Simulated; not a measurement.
Results of a calculation; reference values are marked as such.
At V, configuration [Hg] 6p1 (the NIST ground configuration).

Level of theory: scalar-relativistic Kohn-Sham, r2SCAN, spin-polarised, spherical densities, finite nucleus; open shells are filled with parallel spins first (spin-orbit coupling, left out, can overturn this in heavy ions); meta-GGA in the generalised Kohn-Sham scheme; Fermi nuclear charge, rms radius 5.5391 fm (a radial shooting solver on a logarithmic mesh with Libxc functionals).

Energy parts (eV):
part                       energy
total                  -622030.67
kinetic                 710198.92
electron-nucleus      -1554805.14
Hartree                 233742.38
exchange-correlation    -11166.84

Orbitals (lengths in bohr, moments of r in powers of bohr; r(90%) holds 90 % of the orbital's charge):
orbital  occ.  eigenvalue (eV)  r(90%)      <r>   <1/r>
1s up       1        -96014.98  0.0281  0.01529   107.2
1s down     1        -96014.93  0.0281  0.01529   107.2
2s up       1        -17474.21   0.100  0.06430   25.23
2s down     1        -17474.21   0.100  0.06430   25.23
2p up       3        -14869.99  0.0961  0.05883   21.86
2p down     3        -14869.97  0.0961  0.05883   21.86
3s up       1        -4308.548   0.243   0.1658   9.353
3s down     1        -4308.535   0.243   0.1658   9.353
3p up       3        -3566.688   0.252   0.1684   8.382
3p down     3        -3566.669   0.252   0.1684   8.382
3d up       5        -2841.942   0.237   0.1529   7.832
3d down     5        -2841.923   0.237   0.1529   7.832
4s up       1        -1054.905   0.520   0.3632   4.038
4s down     1        -1054.868   0.520   0.3632   4.038
4p up       3        -810.9513   0.561   0.3880   3.615
4p down     3        -810.9132   0.561   0.3880   3.615
4d up       5        -537.5879   0.603   0.4062   3.256
4d down     5        -537.5440   0.603   0.4062   3.256
4f up       7        -239.0857   0.657   0.4177   2.882
4f down     7        -239.0354   0.657   0.4177   2.882
5s up       1        -232.0321    1.12   0.7907   1.734
5s down     1        -231.9139    1.12   0.7909   1.733
5p up       3        -161.7170    1.28   0.8950   1.496
5p down     3        -161.6375    1.28   0.8950   1.496
5d up       5         -82.4233    1.64    1.110   1.181
5d down     5         -82.2429    1.63    1.105   1.184
6s up       1         -58.8402    2.59    1.823  0.7102
6s down     1         -57.4469    2.55    1.801  0.7219
6p up       1         -42.6084    3.07    2.162  0.5896
6p down     0         -40.7896    3.04    2.143  0.5970

The highest occupied level is 6p up at -42.608 eV. The density falls to 0.001 e/bohr^3 at r = 3.47 bohr. The electron density at the nucleus is 3.806e+06 e/bohr^3 (large components only). Summed over all electrons, <r^2> = 40.03 bohr^2, which gives a Langevin (diamagnetic) susceptibility term of -31.7 x 10^-6 cm^3/mol. For comparison, the ionisation energy in NIST's Atomic Spectra Database is 50.390 eV (semi-empirical). In exact Kohn-Sham theory the highest level is minus the ionisation energy, but local and semilocal functionals leave it too shallow, through self-interaction and a potential that decays too fast; potentials with the right tail come closer. The spin density at the nucleus is -22.90 e/bohr^3 (1s -1.09, 2s 0.48, 3s 0.66, 4s 0.60, 5s 2.66, 6s -26.21).

Time and hardware: the calculation behind this took 0.28 s (wall time) on one thread (processor not recorded).
